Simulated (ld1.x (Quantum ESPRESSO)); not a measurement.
europium (Eu): TM pseudisation with LDA (PZ), scalar-relativistic reference atom.

Input for ld1.x (Quantum ESPRESSO) 7.5:

```
&input
   title='Eu', zed=63., rel=1, dft='PZ', iswitch=3,
   config='[Xe] 4f6 5d1 6s2 6p0',
   nld=4, rlderiv=2.15, eminld=-6.0, emaxld=5.0, deld=0.02
 /
 &inputp
   pseudotype=2, tm=.true., lloc=-2, rcloc=1.25,
   nlcc=.false.,
   file_pseudopw='Eu.UPF', file_wfcaegen='ae.wfc', file_wfcncgen='nc.wfc', file_beta='beta', file_chi='chi'
 /
4
5S  1  0   2.00   0.00  1.45  1.45  0.0
5P  2  1   6.00   0.00  1.65  1.65  0.0
5D  3  2   1.00   0.00  1.95  1.95  0.0
4F  4  3   6.00   0.00  0.80  0.80  0.0
 &test
   configts(1)='4f6 5s2 5p6 5d1 6s2 6p0'
 /
```

Command:

```bash
ld1.x < Eu.in > Eu.out
```

Resulting log (shortened: banner, matrices, multipoles, cross overlaps and the repeated all-electron block are left out):

```
Program LD1 v.7.5
     --------------------------- All-electron run ----------------------------

     Eu
     scalar relativistic calculation

     atomic number is 63.00
     dft =PZ   lsd =0 sic =0 latt =0  beta=0.20 tr2=1.0E-14
     Exchange-correlation= PZ
                           (   1   1   0   0   0   0   0)
     mesh =1261 r(mesh) = 100.16965 a.u. xmin = -7.00 dx = 0.01250
     1 Ry =  13.60569312 eV, c = 137.03599908

     n l     nl                  e(Ry)          e(Ha)          e(eV)
     1 0     1S 1( 2.00)     -3552.2906     -1776.1453    -48331.3755
     2 0     2S 1( 2.00)      -583.8328      -291.9164     -7943.4505
     2 1     2P 1( 6.00)      -520.4468      -260.2234     -7081.0392
     3 0     3S 1( 2.00)      -128.8845       -64.4423     -1753.5635
     3 1     3P 1( 6.00)      -109.1593       -54.5797     -1485.1884
     4 0     4S 1( 2.00)       -25.9637       -12.9818      -353.2541
     4 1     4P 1( 6.00)       -19.4604        -9.7302      -264.7720
     3 2     3D 1(10.00)       -82.7263       -41.3632     -1125.5487
     5 0     5S 1( 2.00)        -3.5534        -1.7767       -48.3470
     5 1     5P 1( 6.00)        -1.9643        -0.9822       -26.7258
     4 2     4D 1(10.00)       -10.3962        -5.1981      -141.4472
     4 3     4F 1( 6.00)        -0.6298        -0.3149        -8.5691
     5 2     5D 1( 1.00)        -0.2054        -0.1027        -2.7948
     6 0     6S 1( 2.00)        -0.3093        -0.1546        -4.2079
     6 1     6P 1( 0.00)        -0.1027        -0.0513        -1.3967

     final scf error:  5.4E-15 reached in  26 iterations

     Etot =  -21673.112636 Ry,  -10836.556318 Ha, -294877.719546 eV

     Ekin =   23215.598719 Ry,   11607.799359 Ha,  315864.311837 eV
     Encl =  -52815.421486 Ry,  -26407.710743 Ha, -718590.416906 eV
     Eh   =    8395.202816 Ry,    4197.601408 Ha,  114222.553216 eV
     Exc  =    -468.492684 Ry,    -234.246342 Ha,   -6374.167693 eV

     normalization and overlap integrals

     s(1S/1S) =  1.000000  <r> =   0.0223  <r2> =    0.0007  r(max) =   0.0142
     s(2S/2S) =  1.000000  <r> =   0.0952  <r2> =    0.0107  r(max) =   0.0806
     s(2P/2P) =  1.000000  <r> =   0.0839  <r2> =    0.0086  r(max) =   0.0652
     s(3S/3S) =  1.000000  <r> =   0.2499  <r2> =    0.0713  r(max) =   0.2304
     s(3P/3P) =  1.000000  <r> =   0.2483  <r2> =    0.0714  r(max) =   0.2247
     s(4S/4S) =  1.000000  <r> =   0.5656  <r2> =    0.3611  r(max) =   0.5256
     s(4P/4P) =  1.000000  <r> =   0.5986  <r2> =    0.4076  r(max) =   0.5526
     s(3D/3D) =  1.000000  <r> =   0.2261  <r2> =    0.0601  r(max) =   0.1839
     s(5S/5S) =  1.000000  <r> =   1.3579  <r2> =    2.0752  r(max) =   1.2145
     s(5P/5P) =  1.000000  <r> =   1.5903  <r2> =    2.8759  r(max) =   1.3763
     s(4D/4D) =  1.000000  <r> =   0.6516  <r2> =    0.4926  r(max) =   0.5737
     s(4F/4F) =  1.000000  <r> =   0.8932  <r2> =    1.0521  r(max) =   0.5809
     s(5D/5D) =  1.000000  <r> =   2.8333  <r2> =    9.8812  r(max) =   2.0024
     s(6S/6S) =  1.000000  <r> =   4.0003  <r2> =   18.1825  r(max) =   3.3850
     s(6P/6P) =  1.000000  <r> =   5.5792  <r2> =   35.8051  r(max) =   4.6268

     ------------------------ End of All-electron run ------------------------

     --------------------- Generating NC pseudopotential ---------------------

      Generating local potential from pseudized AE potential:
      Matching radius rcloc =   1.2500
      Enforcing V''(0)=0 (lloc=-2)

      Local pseudo, rcloc= 1.261 Estimated cut-off energy=    19.81 Ry

      Wfc   5S  rcut= 1.465  Using Troullier-Martins method

      Wfc   5P  rcut= 1.660  Using Troullier-Martins method

      Wfc   5D  rcut= 1.929  Using Troullier-Martins method

      Wfc   4F  rcut= 0.804  Using Troullier-Martins method

     ------------------- End of pseudopotential generation -------------------

     Computing logarithmic derivative in   2.14499

       Warning: n=3, l=1 expected 1 nodes, found 0
       Setting wfc to zero for this iteration
       (This warning will only be printed once per wavefunction)

     Computing logarithmic derivative in   2.14499
     Computing the partial wave expansion
     R is outside the sphere for l=    0 j= 0.00
     R is outside the sphere for l=    1 j= 0.00
     R is outside the sphere for l=    2 j= 0.00
     R is outside the sphere for l=    3 j= 0.00

     ---------------------- Testing the pseudopotential ----------------------

     Eu
     scalar relativistic calculation

     atomic number is 63.00   valence charge is 17.00
     dft =PZ   lsd =0 sic =0 latt =0  beta=0.20 tr2=1.0E-14
     mesh =1261 r(mesh) = 100.16965 xmin = -7.00 dx = 0.01250

     n l     nl             e AE (Ry)        e PS (Ry)    De AE-PS (Ry)
     4 3     4F   1( 6.00)       -0.62982       -0.62938       -0.00044
     1 0     5S   1( 2.00)       -3.55344       -3.55347        0.00003
     2 1     5P   1( 6.00)       -1.96431       -1.96433        0.00002
     3 2     5D   1( 1.00)       -0.20542       -0.20541       -0.00001
     2 0     6S   1( 2.00)       -0.30927       -0.33448        0.02521  !
     3 1     6P   1( 0.00)       -0.10266       -0.10266        0.00000

     eps = 2.3E-15  iter = 24

     Etot =  -21673.112636 Ry,  -10836.556318 Ha, -294877.719546 eV
     Etotps =  -189.410926 Ry,     -94.705463 Ha,   -2577.066939 eV

     Ekin =     228.335006 Ry,     114.167503 Ha,    3106.656015 eV
     Encl =    -451.587612 Ry,    -225.793806 Ha,   -6144.162472 eV
     Ehrt =     172.111371 Ry,      86.055686 Ha,    2341.694500 eV
     Ecxc =     -20.002430 Ry,     -10.001215 Ha,    -272.146921 eV
     Epseu=    -118.267261 Ry,     -59.133631 Ha,   -1609.108061 eV

     ---------------------- End of pseudopotential test ----------------------
```

Generation and configuration tests took about 6 s on one core of a shared server CPU.

Transferability test of the new file with ld1.x, input:

```
&input
   title='Eu', zed=63., rel=1, dft='PZ', iswitch=2,
   config='[Xe] 4f6 5d1 6s2 6p0'
 /
 &test
   file_pseudo='Eu.UPF', nconf=10,
   configts(1)='4f6 5s2 5p6 5d1 6s2 6p0',
   configts(2)='4f7 5s2 5p6 5d0 6s2 6p0',
   configts(3)='4f7 5s2 5p6 5d0 6s1 6p0',
   configts(4)='4f7 5s2 5p6 5d0 6s0 6p0',
   configts(5)='4f6 5s2 5p6 5d0 6s2 6p0',
   configts(6)='4f6 5s2 5p6 5d0 6s0 6p0',
   configts(7)='4f7 5s2 5p6 5d1 6s0 6p0',
   configts(8)='4f7 5s2 5p6 5d0 6s1 6p1',
   configts(9)='4f6 5s2 5p6 5d1 6s2 6p0', lsdts(9)=1,
   configts(10)='4f7 5s2 5p6 5d0 6s2 6p0', lsdts(10)=1
 /
```

```bash
ld1.x < Eu.test.in > Eu.test.out
```

Pseudopotential blocks of its output, shortened (energy terms left out; the distinct warnings before each block abridged to one line each):

```
     BEWARE! Errors in PS-KS equations
     Warning: n=3, l=1 expected 1 nodes, found 0
     ---------------------- Testing the pseudopotential ----------------------

     n l     nl             e AE (Ry)        e PS (Ry)    De AE-PS (Ry)
     4 3     4F   1( 6.00)       -0.62982       -0.62938       -0.00044
     1 0     5S   1( 2.00)       -3.55344       -3.55347        0.00003
     2 1     5P   1( 6.00)       -1.96431       -1.96433        0.00002
     3 2     5D   1( 1.00)       -0.20542       -0.20541       -0.00001
     2 0     6S   1( 2.00)       -0.30927       -0.33448        0.02521  !
     3 1     6P   1( 0.00)       -0.10266       -0.10266        0.00000

     eps = 8.0E-15  iter = 16

     Etot =  -21673.112636 Ry,  -10836.556318 Ha, -294877.719547 eV
     Etotps =  -189.410927 Ry,     -94.705464 Ha,   -2577.066949 eV

     ---------------------- End of pseudopotential test ----------------------

          ---------------------- Testing the pseudopotential ----------------------

     n l     nl             e AE (Ry)        e PS (Ry)    De AE-PS (Ry)
     4 3     4F   1( 7.00)       -0.21424       -0.22717        0.01293  !
     1 0     5S   1( 2.00)       -3.29180       -3.32252        0.03072  !
     2 1     5P   1( 6.00)       -1.75442       -1.78270        0.02829  !
     3 2     5D   1( 0.00)       -0.12609       -0.14037        0.01428  !
     2 0     6S   1( 2.00)       -0.27704       -0.29623        0.01919  !
     3 1     6P   1( 0.00)       -0.09152       -0.09152        0.00000

     eps = 4.5E-15  iter = 15

     Etot =  -21673.365218 Ry,  -10836.682609 Ha, -294881.156096 eV
     Etotps =  -189.660264 Ry,     -94.830132 Ha,   -2580.459345 eV
     dEtot_ae =      -0.252582 Ry
     dEtot_ps =      -0.249336 Ry,   Delta E=      -0.003245 Ry

     ---------------------- End of pseudopotential test ----------------------

          BEWARE! Errors in PS-KS equations
     ---------------------- Testing the pseudopotential ----------------------

     n l     nl             e AE (Ry)        e PS (Ry)    De AE-PS (Ry)
     4 3     4F   1( 7.00)       -0.67481       -0.70429        0.02948  !
     1 0     5S   1( 2.00)       -3.75713       -3.80336        0.04622  !
     2 1     5P   1( 6.00)       -2.21801       -2.26109        0.04308  !
     3 2     5D   1( 0.00)       -0.54202       -0.56923        0.02722  !
     2 0     6S   1( 1.00)       -0.64622       -0.67839        0.03216  !
     3 1     6P   1( 0.00)       -0.40294       -0.12088       -0.28206  !

     eps = 5.2E-15  iter = 14

     Etot =  -21672.907560 Ry,  -10836.453780 Ha, -294874.929344 eV
     Etotps =  -189.177042 Ry,     -94.588521 Ha,   -2573.884782 eV
     dEtot_ae =       0.205076 Ry
     dEtot_ps =       0.233885 Ry,   Delta E=      -0.028809 Ry

     ---------------------- End of pseudopotential test ----------------------

          ---------------------- Testing the pseudopotential ----------------------

     n l     nl             e AE (Ry)        e PS (Ry)    De AE-PS (Ry)
     4 3     4F   1( 7.00)       -1.20853       -1.26490        0.05637  !
     1 0     5S   1( 2.00)       -4.29720       -4.36564        0.06844  !
     2 1     5P   1( 6.00)       -2.75356       -2.81711        0.06356  !
     3 2     5D   1( 0.00)       -1.01330       -1.05801        0.04471  !
     2 0     6S   1( 0.00)       -1.02729       -1.08067        0.05338  !
     3 1     6P   1( 0.00)       -0.71718       -0.21515       -0.50203  !

     eps = 3.9E-15  iter = 13

     Etot =  -21672.066653 Ry,  -10836.033327 Ha, -294863.488226 eV
     Etotps =  -188.294660 Ry,     -94.147330 Ha,   -2561.879360 eV
     dEtot_ae =       1.045983 Ry
     dEtot_ps =       1.116267 Ry,   Delta E=      -0.070284 Ry

     ---------------------- End of pseudopotential test ----------------------

          BEWARE! Errors in PS-KS equations
     ---------------------- Testing the pseudopotential ----------------------

     n l     nl             e AE (Ry)        e PS (Ry)    De AE-PS (Ry)
     4 3     4F   1( 6.00)       -1.26554       -1.23388       -0.03165  !
     1 0     5S   1( 2.00)       -4.18854       -4.17600       -0.01254  !
     2 1     5P   1( 6.00)       -2.58686       -2.57748       -0.00939  !
     3 2     5D   1( 0.00)       -0.74782       -0.74417       -0.00365
     2 0     6S   1( 2.00)       -0.75637       -0.79414        0.03777  !
     3 1     6P   1( 0.00)       -0.47436       -0.47602        0.00166

     eps = 1.3E-15  iter = 24

     Etot =  -21672.647434 Ry,  -10836.323717 Ha, -294871.390155 eV
     Etotps =  -188.946980 Ry,     -94.473490 Ha,   -2570.754625 eV
     dEtot_ae =       0.465202 Ry
     dEtot_ps =       0.463947 Ry,   Delta E=       0.001254 Ry

     ---------------------- End of pseudopotential test ----------------------

          ---------------------- Testing the pseudopotential ----------------------

     n l     nl             e AE (Ry)        e PS (Ry)    De AE-PS (Ry)
     4 3     4F   1( 6.00)       -2.45715       -2.54332        0.08618  !
     1 0     5S   1( 2.00)       -5.37498       -5.44328        0.06830  !
     2 1     5P   1( 6.00)       -3.75899       -3.82178        0.06279  !
     3 2     5D   1( 0.00)       -1.82014       -1.86832        0.04819  !
     2 0     6S   1( 0.00)       -1.63420       -1.76012        0.12592  !
     3 1     6P   1( 0.00)       -1.23720       -1.27237        0.03518  !

     eps = 6.5E-15  iter = 15

     Etot =  -21670.249948 Ry,  -10835.124974 Ha, -294838.770686 eV
     Etotps =  -186.410025 Ry,     -93.205012 Ha,   -2536.237591 eV
     dEtot_ae =       2.862688 Ry
     dEtot_ps =       3.000902 Ry,   Delta E=      -0.138214 Ry

     ---------------------- End of pseudopotential test ----------------------

          BEWARE! Errors in PS-KS equations
     ---------------------- Testing the pseudopotential ----------------------

     n l     nl             e AE (Ry)        e PS (Ry)    De AE-PS (Ry)
     4 3     4F   1( 7.00)       -0.54807       -0.59265        0.04458  !
     1 0     5S   1( 2.00)       -3.62354       -3.67579        0.05225  !
     2 1     5P   1( 6.00)       -2.09176       -2.13989        0.04813  !
     3 2     5D   1( 1.00)       -0.45561       -0.48455        0.02894  !
     2 0     6S   1( 0.00)       -0.58500       -0.61736        0.03237  !
     3 1     6P   1( 0.00)       -0.35626       -0.35626        0.00000

     eps = 2.8E-15  iter = 18

     Etot =  -21672.789956 Ry,  -10836.394978 Ha, -294873.329255 eV
     Etotps =  -189.055300 Ry,     -94.527650 Ha,   -2572.228390 eV
     dEtot_ae =       0.322681 Ry
     dEtot_ps =       0.355627 Ry,   Delta E=      -0.032947 Ry

     ---------------------- End of pseudopotential test ----------------------

          BEWARE! Errors in PS-KS equations
     ---------------------- Testing the pseudopotential ----------------------

     n l     nl             e AE (Ry)        e PS (Ry)    De AE-PS (Ry)
     4 3     4F   1( 7.00)       -0.31202       -0.74723        0.43521  !
     1 0     5S   1( 2.00)       -3.39267       -3.85137        0.45870  !
     2 1     5P   1( 6.00)       -1.85403       -2.30860        0.45457  !
     3 2     5D   1( 0.00)       -0.20072       -0.26093        0.06022  !
     2 0     6S   1( 1.00)       -0.33343       -0.18946       -0.14398  !
     3 1     6P   1( 1.00)       -0.13563       -0.00000       -0.13563  !

     eps = 3.9E-15  iter = 39

     Etot =  -21673.174009 Ry,  -10836.587005 Ha, -294878.554569 eV
     Etotps =  -188.760339 Ry,     -94.380170 Ha,   -2568.215250 eV
     dEtot_ae =      -0.061373 Ry
     dEtot_ps =       0.650588 Ry,   Delta E=      -0.711961 Ry

     ---------------------- End of pseudopotential test ----------------------

          BEWARE! Errors in PS-KS equations
     Warning: n=4, l=3 expected 0 nodes, found 1
     ---------------------- Testing the pseudopotential ----------------------

     n l     nl             e AE (Ry)        e PS (Ry)    De AE-PS (Ry)
     4 3     4F   1( 6.00)       -0.73484       -0.88022        0.14538  !
     1 0     5S   1( 1.00)       -3.62378       -3.65419        0.03042  !
     2 1     5P   1( 3.00)       -2.02091       -2.04051        0.01960  !
     3 2     5D   1( 1.00)       -0.23236       -0.23890        0.00654  !
     2 0     6S   1( 1.00)       -0.32302       -0.36723        0.04421  !
     3 1     6P   1( 0.00)       -0.10909       -0.03273       -0.07637  !
     4 3     4F   2( 0.00)       -0.42037       -0.12611       -0.29426  !
     1 0     5S   2( 1.00)       -3.42344       -3.33746       -0.08598  !
     2 1     5P   2( 3.00)       -1.86103       -1.81783       -0.04320  !
     3 2     5D   2( 0.00)       -0.16082       -0.16326        0.00244
     2 0     6S   2( 1.00)       -0.28713       -0.28887        0.00174
     3 1     6P   2( 0.00)       -0.09286       -0.09286        0.00000

     eps = 5.6E-15  iter = 27

     Etot =  -21673.603442 Ry,  -10836.801721 Ha, -294884.397300 eV
     Etotps =  -190.861466 Ry,     -95.430733 Ha,   -2596.802534 eV
     dEtot_ae =      -0.490806 Ry
     dEtot_ps =      -1.450539 Ry,   Delta E=       0.959733 Ry

     ---------------------- End of pseudopotential test ----------------------

          ---------------------- Testing the pseudopotential ----------------------

     n l     nl             e AE (Ry)        e PS (Ry)    De AE-PS (Ry)
     4 3     4F   1( 7.00)       -0.30786       -0.42663        0.11877  !
     1 0     5S   1( 1.00)       -3.36060       -3.40758        0.04697  !
     2 1     5P   1( 3.00)       -1.80734       -1.84499        0.03765  !
     3 2     5D   1( 0.00)       -0.14252       -0.16021        0.01769  !
     2 0     6S   1( 1.00)       -0.28406       -0.31191        0.02785  !
     3 1     6P   1( 0.00)       -0.09469       -0.09469        0.00000
     4 3     4F   2( 0.00)        0.00120        0.00036        0.00084
     1 0     5S   2( 1.00)       -3.14970       -3.08229       -0.06741  !
     2 1     5P   2( 3.00)       -1.64906       -1.62717       -0.02189  !
     3 2     5D   2( 0.00)       -0.09942       -0.11426        0.01484  !
     2 0     6S   2( 1.00)       -0.26534       -0.26953        0.00419
     3 1     6P   2( 0.00)       -0.08740       -0.08740        0.00000

     eps = 6.0E-15  iter = 29

     Etot =  -21673.935401 Ry,  -10836.967700 Ha, -294888.913833 eV
     Etotps =  -191.311897 Ry,     -95.655948 Ha,   -2602.930960 eV
     dEtot_ae =      -0.822765 Ry
     dEtot_ps =      -1.900970 Ry,   Delta E=       1.078205 Ry

     ---------------------- End of pseudopotential test ----------------------
```
